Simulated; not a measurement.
Reaction (formal exchange of groups at a Ga–C bond): `[CH3][Ga]([SH])[CH2]F` + SiH₄ → `[CH3][Ga]([SiH3])[SH]` + fluoromethane

Computed with an electronic-structure code on PBE0-D4/def2-TZVP structures; ΔE is electronic, products minus reactants. CBS: MP2 limit from def2 TZ/QZ plus the TZ coupled-cluster correction, frozen cores. This one scheme is used for every species. DFT in def2-TZVPP. B3LYP here is the variant with VWN-RPA as its local correlation; programs differ in this. For Ga outer-core shells are correlated without core-valence functions, which leaves a few kJ/mol of doubt a bond. Scalar relativity is left out up to krypton. Each species was taken in one conformer, which may not be the lowest.

```csv
level,ΔE (kJ/mol),difference from CCSD(T)/CBS
PBE-D4,-52.5,-6.9
ωB97M-V,-42.1,3.5
B2PLYP,-44.2,1.4
PBE,-51.7,-6.1
r2SCAN,-48.2,-2.6
PBE0,-52.7,-7.1
B3LYP,-45.3,0.3
HF/def2-TZVPP,-44.3,1.3
MP2/def2-TZVPP,-42.8,2.8
CCSD/def2-TZVPP,-44.8,0.8
CCSD(T)/def2-TZVPP,-45.0,0.6
HF/def2-QZVPP,-44.0,1.6
SCS-MP2/def2-QZVPP,-41.5,4.1
HF/CBS(def2),-44.0,1.6
MP2/CBS(def2),-43.3,2.3
CCSD/CBS(def2),-45.3,0.3
CCSD(T)/CBS,-45.6,0
```

Largest T1 diagnostic among the species: 0.013.

CCSD(T)/CBS has its own doubt, a few kJ/mol and more with outer-core shells, so smaller differences from it don't rank the levels.

Wall-clock times of runs on species here (5 to 11 atoms): PBE-D4/def2-TZVPP single point (4 runs), 0.6 to 2.8 s each; CCSD(T)/def2-TZVPP single point (4 runs), 1 s to 4.8 min each. They ran on 2 to 4 threads of Arm Neoverse V2 (where recorded). Some hosts were shared with other jobs. The program was a development build.
